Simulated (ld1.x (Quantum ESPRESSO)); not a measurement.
## Plane-wave convergence, TM potential for Pu

Pu (Z = 94), norm-conserving Troullier–Martins (Kleinman–Bylander form), made with ld1.x (Quantum ESPRESSO) 7.5 (PBE, scalar-relativistic). Core [Xe] 4f14 5d10, reference 5f6 6s2 6p6 6d0 7s2 7p0. Waves: 6p (bound): rc 2.95 bohr; 6d (bound, empty): rc 0.95 bohr; 5f (bound): rc 1.55 bohr; 6s (bound): rc 1.80 bohr. Local part: the s channel. Core correction: none.

Occupied shells without a wave of their own: 7s. They enter only through the test configuration that unscreens the potential.

The pseudo-atom Hamiltonian at the reference potential is diagonalised in spherical Bessel functions j_l(qr) that vanish at 20 bohr, with q² up to the cutoff. All-electron valence levels (Ry): 6p -1.6449, 7p -0.0707, 6d -0.0967, 5f -0.1449, 6s -3.6025, 7s -0.2831.

Q: How do the lowest levels (Ry) of each channel move with the cutoff, and are there ghosts?

A:

| cutoff (Ry) | p #1 | p #2 | d #1 | d #2 | f #1 | f #2 | s #1 | s #2 | Σ f·Δε (mRy) |
| --- | --- | --- | --- | --- | --- | --- | --- | --- | --- |
| 8 | -1.6291 | -0.0707 | -0.4467 | 0.0384 | 0.0946 | 0.2039 | -3.2087 | -0.2552 | 2404.8 |
| 18 | -1.6448 | -0.0732 | -0.6103 | 0.0352 | 0.0945 | 0.2032 | -3.5634 | -0.2915 | 1528.6 |
| 40 | -1.6450 | -0.0734 | -0.6439 | 0.0346 | 0.0944 | 0.2016 | -3.5948 | -0.2966 | 1453.9 |
| 60 | -1.6450 | -0.0734 | -0.6454 | 0.0346 | 0.0883 | 0.1096 | -3.6013 | -0.2976 | 1401.9 |
| 110 | -1.6450 | -0.0734 | -0.6466 | 0.0346 | -0.1441 | 0.0951 | -3.6025 | -0.2977 | 5.1 |
| 180 | -1.6450 | -0.0734 | -0.6497 | 0.0345 | -0.1449 | 0.0951 | -3.6025 | -0.2977 | 0.3 |
| 400 | -1.6450 | -0.0734 | -0.6763 | 0.0341 | -0.1449 | 0.0951 | -3.6025 | -0.2977 | 0.0 |

Result: ghost state, extra bound levels that the all-electron valence spectrum of the same l lacks: d at -9.2 eV (a true bound ghost makes a file unfit for plane-wave use); 10 mRy is reached at 110 Ry and 1 mRy at 140 Ry.

1 of 7 tests not solved or not reliable.

The calculation behind this took 2.7 s of wall time on one thread (processor not recorded).
